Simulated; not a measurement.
The numbers below are computed, except where a source is named.
These are the eigenvalues of the occupied orbitals of an atom or ion with whole-number occupations (eV). Level of theory: non-relativistic Kohn-Sham, TPSS, spin-polarised, spherical densities, point nucleus; meta-GGA in the generalised Kohn-Sham scheme (a radial shooting solver on a logarithmic mesh with Libxc functionals).

| orbital | eigenvalue |
|---|---|
| 1s up | -110614.3 |
| 1s down | -110614.0 |
| 2s up | -20015.56 |
| 2s down | -20015.44 |
| 2p up | -19415.80 |
| 2p down | -19415.54 |
| 3s up | -5700.627 |
| 3s down | -5700.458 |
| 3p up | -5405.822 |
| 3p down | -5405.587 |
| 3d up | -4858.107 |
| 3d down | -4857.866 |
| 4s up | -2032.502 |
| 4s down | -2032.209 |
| 4p up | -1893.639 |
| 4p down | -1893.294 |
| 4d up | -1635.390 |
| 4d down | -1634.995 |
| 4f up | -1277.704 |
| 4f down | -1277.283 |
| 5s up | -971.1303 |
| 5s down | -968.5552 |
| 5p up | -910.4529 |
| 5p down | -907.9196 |

Which element is it, and in what charge state? The configuration may be excited. Open shells, if any, are filled with parallel spins first.

Answer. Z = 96, curium, charge +29: Cm29+ in [Kr] 4d10 4f14 5s2 5p5. The list shows which subshells hold electrons but not how many an open one holds; the 1s level, -4065 hartree, gives Z - s = 90.2 by -(Z - s)^2/2, which with screening narrows Z to a few neighbours, and the depths of the outer levels then fix element, charge and occupations together.

Time and hardware: the calculation behind this took 0.18 s of wall time on one thread (processor not recorded).
